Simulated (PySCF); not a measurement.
Isomers of C5H15NSi2, one conformer each; single-point electronic energies without zero-point terms and without any empirical dispersion term.

Level: PBE0/pcSseg-1 in PySCF, non-relativistic, each on one gas-phase PBE0-D3(BJ)/def2-SVP geometry that isn't relaxed in the solvent. The solvent is an IEF-PCM continuum (Bondi radii, 1.10 Å for H, scaled by 1.2). Specific hydrogen bonds and non-electrostatic terms are outside this model.

```json
{"isomer": "`CCC[Si@H]1CC[SiH2]N1`", "relative energy, gas (kcal/mol)": "0.0", "dipole (D)": "0.70"}
{"isomer": "`C1C[SiH2]N[Si@@H]1C(C)C`", "relative energy, gas (kcal/mol)": "1.3", "dipole (D)": "0.64"}
{"isomer": "`[SiH2]1C[C@H]([SiH2]N1)CCC`", "relative energy, gas (kcal/mol)": "8.6", "dipole (D)": "0.17"}
{"isomer": "`CC/C=C\\[SiH2]N[SiH2]C`", "relative energy, gas (kcal/mol)": "24.0", "dipole (D)": "1.60"}
{"isomer": "`C/C=C/C[SiH2][SiH2]NC`", "relative energy, gas (kcal/mol)": "51.2", "dipole (D)": "0.84"}
{"isomer": "`C/C=C\\C[SiH2][SiH2]NC`", "relative energy, gas (kcal/mol)": "51.9", "dipole (D)": "0.93"}
{"isomer": "`C[SiH2]/C=C\\[SiH2]N(C)C`", "relative energy, gas (kcal/mol)": "54.1", "dipole (D)": "1.32"}
{"isomer": "`CN([SiH2][SiH3])C1CCC1`", "relative energy, gas (kcal/mol)": "65.0", "dipole (D)": "1.31"}
```

How do the relative energies look in chloroform (ε = 4.711)?

| isomer | relative energy, solvent (kcal/mol) | E(solvent) − E(gas) (kcal/mol) | dipole in solvent (D) |
| --- | --- | --- | --- |
| `CCC[Si@H]1CC[SiH2]N1` | 0.0 | -1.7 | 0.83 |
| `C1C[SiH2]N[Si@@H]1C(C)C` | 1.4 | -1.6 | 0.78 |
| `[SiH2]1C[C@H]([SiH2]N1)CCC` | 8.7 | -1.6 | 0.21 |
| `CC/C=C\[SiH2]N[SiH2]C` | 23.6 | -2.1 | 1.97 |
| `C/C=C/C[SiH2][SiH2]NC` | 50.7 | -2.2 | 0.99 |
| `C/C=C\C[SiH2][SiH2]NC` | 51.3 | -2.3 | 1.12 |
| `C[SiH2]/C=C\[SiH2]N(C)C` | 54.5 | -1.3 | 1.63 |
| `CN([SiH2][SiH3])C1CCC1` | 65.8 | -0.9 | 1.53 |

The order is unchanged. Conformers: `[CH3:1][CH2:2][CH2:3][Si@H:4]1[CH2:5][CH2:6][SiH2:7][NH:8]1` with C1–C2–C3–Si4 179°, C2–C3–Si4–C5 66°, C3–Si4–C5–C6 148°, Si4–C5–C6–Si7 -35°, C5–C6–Si7–N8 27°, C6–Si7–N8–Si4 -8°; `[CH3:1][CH:2]([CH3:3])[Si@@H:4]1[CH2:5][CH2:6][SiH2:7][NH:8]1` with C1–C2–Si4–C5 -67°, C2–Si4–C5–C6 -147°, Si4–C5–C6–Si7 36°, C5–C6–Si7–N8 -28°, C6–Si7–N8–Si4 10°; `[CH3:1][CH2:2][CH2:3][C@@H:4]1[CH2:5][SiH2:6][NH:7][SiH2:8]1` with C1–C2–C3–C4 -178°, C2–C3–C4–C5 -62°, C3–C4–C5–Si6 -164°, C4–C5–Si6–N7 30°, C5–Si6–N7–Si8 -10°, Si6–N7–Si8–C4 -9°; `[CH3:1][CH2:2]/[CH:3]=[CH:4]\[SiH2:5][NH:6][SiH2:7][CH3:8]` with C1–C2–C3–C4 -122°, C3–C4–Si5–N6 145°, C4–Si5–N6–Si7 117°, Si5–N6–Si7–C8 -110°; `[CH3:1]/[CH:2]=[CH:3]/[CH2:4][SiH2:5][SiH2:6][NH:7][CH3:8]` with C2–C3–C4–Si5 -102°, C3–C4–Si5–Si6 53°, C4–Si5–Si6–N7 167°, Si5–Si6–N7–C8 -54°; `[CH3:1]/[CH:2]=[CH:3]\[CH2:4][SiH2:5][SiH2:6][NH:7][CH3:8]` with C2–C3–C4–Si5 -98°, C3–C4–Si5–Si6 64°, C4–Si5–Si6–N7 179°, Si5–Si6–N7–C8 -53°; `[CH3:1][SiH2:2]/[CH:3]=[CH:4]\[SiH2:5][N:6]([CH3:7])[CH3:8]` with C1–Si2–C3–C4 -99°, C3–C4–Si5–N6 48°, C4–Si5–N6–C7 -144°; `[CH3:1][N:2]([SiH2:3][SiH3:4])[CH:5]1[CH2:6][CH2:7][CH2:8]1` with C1–N2–Si3–Si4 -19°, C1–N2–C5–C6 -72°, N2–C5–C6–C7 -146°, C5–C6–C7–C8 21°, C6–C7–C8–C5 -21°, N2–C5–C8–C7 146°. The gains span 1.4 kcal/mol, the gas-phase energies 65.0 kcal/mol.

Timing: 16 timed runs behind this (PBE0/pcSseg-1 NMR shielding; inputs of 23 atoms) took 22 s to 1.8 min of wall time each (median 63 s), on one thread of various AMD EPYC, Arm Neoverse and Intel Xeon processors. The hosts were shared with other jobs, which can slow a run.
